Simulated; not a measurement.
Isoelectronic series with 20 electrons, all held in the configuration [Ar] 3d2, which need not be the ground one along the series. Method: scalar-relativistic Kohn-Sham, LDA (Slater exchange, Perdew-Wang correlation), spin-polarised, spherical densities, point nucleus; open shells are filled with parallel spins first (spin-orbit coupling, left out, can overturn this in heavy ions); computed with a radial shooting solver on a logarithmic mesh with Libxc functionals. Total energies (hartree) and orbital eigenvalues (hartree) (* marks an orbital that is empty in some or all of the ions):

ion    E (hartree)   3d down*      3d up    3p down      3p up
Tm49+  -11372.8311  -155.4593  -155.9979  -168.7143  -169.1451
Lu51+  -12126.4378  -167.6215  -168.1799  -181.7759  -182.2224
Ta53+  -12908.9347  -180.2460  -180.8242  -195.3581  -195.8203
Re55+  -13721.0195  -193.3342  -193.9324  -209.4660  -209.9441
Ir57+  -14563.4434  -206.8877  -207.5058  -224.1055  -224.5996
Au59+  -15437.0178  -220.9079  -221.5459  -239.2823  -239.7925
Tl61+  -16342.6200  -235.3965  -236.0545  -255.0027  -255.5292
Bi63+  -17281.2014  -250.3549  -251.0330  -271.2730  -271.8159
At65+  -18253.7960  -265.7850  -266.4831  -288.0999  -288.6593
Fr67+  -19261.5310  -281.6884  -282.4067  -305.4902  -306.0663
Ac69+  -20305.6387  -298.0670  -298.8054  -323.4510  -324.0440
Pa71+  -21387.4715  -314.9224  -315.6810  -341.9900  -342.6000
Np73+  -22508.5188  -332.2567  -333.0355  -361.1146  -361.7418

Timing: 13 timed runs behind this took 0.14 to 0.15 s of wall time each (median 0.14 s), on one thread (processor not recorded).
